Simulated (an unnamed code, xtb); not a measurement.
System: CuH, net charge 0, triplet state. This is an excited triplet: at this geometry the singlet lies 2.53 eV lower at CCSD(T)/CBS(def2-TZVPPD,def2-QZVPPD). SMILES: [CuH]

Atoms: Cu1, H2. Bonds: Cu1-H2.

Optimised bond lengths (Å) and angles (degrees) at several levels: GFN2-xTB with xtb; HF/def2-TZVP with the unnamed code; SVWN5/def2-TZVP with the unnamed code; r2SCAN/def2-TZVP with the unnamed code; wB97X-V/def2-TZVP with the unnamed code.

```
coordinate  GFN2-xTB  HF/def2-TZVP  SVWN5/def2-TZVP  r2SCAN/def2-TZVP  wB97X-V/def2-TZVP
----------  --------  ------------  ---------------  ----------------  -----------------
Cu1-H2         1.567         1.623              ___             1.581              1.565
```

Some entries are withheld; supply them.


- Cu1-H2, SVWN5/def2-TZVP: 1.612
